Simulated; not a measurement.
Question: The mean radii <r> (bohr) of the occupied orbitals of an atom or ion are listed with their occupations. Calculated with a radial shooting solver on a logarithmic mesh with Libxc functionals: Dirac Kohn-Sham, PBE, spin-unpolarised, spherical densities, finite nucleus; Fermi nuclear charge, rms radius of each element as measured or else 0.836 A^(1/3) + 0.57 fm.

| orbital | occ. | <r> |
|---|---|---|
| 1s1/2 | 2 | 0.01220 |
| 2s1/2 | 2 | 0.05032 |
| 2p1/2 | 2 | 0.04025 |
| 2p3/2 | 4 | 0.05148 |
| 3s1/2 | 2 | 0.1315 |
| 3p1/2 | 2 | 0.1229 |
| 3p3/2 | 4 | 0.1430 |
| 3d3/2 | 4 | 0.1227 |
| 3d5/2 | 6 | 0.1285 |
| 4s1/2 | 2 | 0.2839 |
| 4p1/2 | 2 | 0.2809 |
| 4p3/2 | 4 | 0.3193 |
| 4d3/2 | 4 | 0.3132 |
| 4d5/2 | 6 | 0.3243 |
| 4f5/2 | 6 | 0.3076 |
| 4f7/2 | 8 | 0.3129 |
| 5s1/2 | 2 | 0.5789 |
| 5p1/2 | 2 | 0.5966 |
| 5p3/2 | 4 | 0.6778 |
| 5d3/2 | 4 | 0.7430 |
| 5d5/2 | 6 | 0.7709 |
| 6s1/2 | 2 | 1.266 |
| 6p1/2 | 1.33333 | 1.398 |
| 6p3/2 | 2.66667 | 1.639 |
| 5f5/2 | 4.71429 | 1.085 |
| 5f7/2 | 6.28571 | 1.117 |
| 7s1/2 | 1 | 3.145 |
| 7p1/2 | 0.666667 | 3.745 |
| 7p3/2 | 1.33333 | 4.296 |

Name the element and its charge. Open shells, if any, are shared by 2j + 1.

Answer: Z = 99, einsteinium, charge +1: Es+ in [Hg] 5f11 6p4 7s1 7p2. The 1s radius gives Z: for a bare nucleus <r> = (2 gamma + 1)/(2Z) with gamma = sqrt(1 - (Z/c)^2), 0.01203 bohr for Z = 99, and screening makes it slightly larger (0.01220 here). The occupations add up to 98, and the charge is Z minus that.

Run time: the run behind this needed 0.29 s on one thread of Arm Neoverse N1. The host was shared with other jobs, which can slow a run.
